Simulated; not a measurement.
Values are calculated unless marked as measured or tabulated.
Correlation energies from several functionals, in hartree. Species: V5+ [Ar]; Ce4+ [Xe]; Bh [Rn] 5f14 6d5 7s2; As3+ [Ar] 3d10 4s2. Level of theory: non-relativistic Kohn-Sham, exchange-only PBE, spin-polarised, spherical densities, point nucleus (a radial shooting solver on a logarithmic mesh with Libxc functionals). Every spin shell is full or empty, so the densities are truly spherical. Functionals are evaluated on that one density, not self-consistently.

| functional | V5+ | Ce4+ | Bh | As3+ |
|---|---|---|---|---|
| PW92 | -1.6177 | -5.4011 | -11.538 | -2.8158 |
| PZ | -1.6148 | -5.4021 | -11.549 | -2.8126 |
| Chachiyo | -1.5925 | -5.3349 | -11.420 | -2.7757 |
| PBE | -0.77485 | -3.0227 | -6.9742 | -1.4754 |
| LYP | -0.82530 | -2.8305 | -5.9036 | -1.4963 |
| P86 | -0.89285 | -3.4316 | -7.8051 | -1.6802 |
| AM05 | -1.4751 | -5.0442 | -10.942 | -2.5980 |
| OP (B88) | -0.81020 | -2.7613 | -5.8145 | -1.4454 |
| r2SCAN | -0.76731 | -3.0341 | -7.0489 | -1.4990 |
| B95 | -0.95236 | -3.7459 | -8.7225 | -1.7970 |
| Tao-Mo | -0.72128 | -2.9273 | -6.8496 | -1.4111 |

Timing: 4 timed runs behind this took 0.12 to 0.37 s of wall time each, on one thread (processor not recorded).
